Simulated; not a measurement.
# Ligand exchange: NaF + C2H8InN → NaNH2 + C2H6FIn

Species: NaF, singlet; C2H8InN `C[CH2][InH][NH2]`, singlet; NaNH2 `[NH2][Na]`, singlet; C2H6FIn `C[CH2][InH][F]`, singlet. The partners trade F for NH2: Na–F and In–NH2 bonds give way to Na–NH2 and In–F.

Shapes, held fixed at every level: PBE0-D4/def2-TZVP. Flexible molecules stand in one conformer, not always the lowest. Programs: an electronic-structure code. The zero-point and thermal change to 298 K, harmonic and unscaled (PBE0-D4/def2-TZVP), is -4.4 kJ/mol.

```tsv
level	kind	ΔH(298 K) (kJ/mol)	less CCSD(T)/def2-TZVPP	core time (sum over the molecules)
HF/def2-TZVPP	Hartree–Fock	+78.1	-3.3	–
PBE-D4/def2-TZVPP	GGA	+72.8	-8.6	17 s
BHLYP-D4/def2-TZVPP	global hybrid	+80.6	-0.8	20 s
r2SCAN0-D4/def2-TZVPP	global hybrid	+79.9	-1.5	30 s
wB97M-V/def2-TZVPP	range-separated hybrid	+77.3	-4.1	69 s
MP2/def2-SVP	perturbation theory	+84.9	+3.5	–
CCSD(T)/def2-SVP	coupled cluster or CI	+84.1	+2.7	38 s
CCSD(T)/def2-TZVPP	coupled cluster or CI	+81.4	0.0	29 min
```

The highest level, CCSD(T)/def2-TZVPP, gives ΔH(298 K) = +81.4 kJ/mol; the levels span +72.8 to +84.9. The column of differences is taken from that level and isn't an error. No measured value is set beside it here. For atoms past krypton def2 sets carry core potentials with scalar relativity. Outer-core shells of In, Na are correlated, in sets that cover them unevenly. Core time is wall time times threads, on shared x86 and Arm servers, and rough.

Timing: 28 timed runs behind this (inputs of 2 to 12 atoms) needed 0.15 s to 5.8 min of wall time each (median 2.1 s), on 2 to 4 threads of Intel Xeon Platinum 8581C (where recorded). Of these: PBE-D4/def2-TZVPP single point (4 runs), 0.4 to 2.4 s each; PBE0-D4/def2-TZVP vibrational analysis (4 runs), 3.3 s to 2.1 min each. The times give a sense of scale, and aren't a controlled comparison. Some hosts were shared, so the times are rough. The program was a development build.
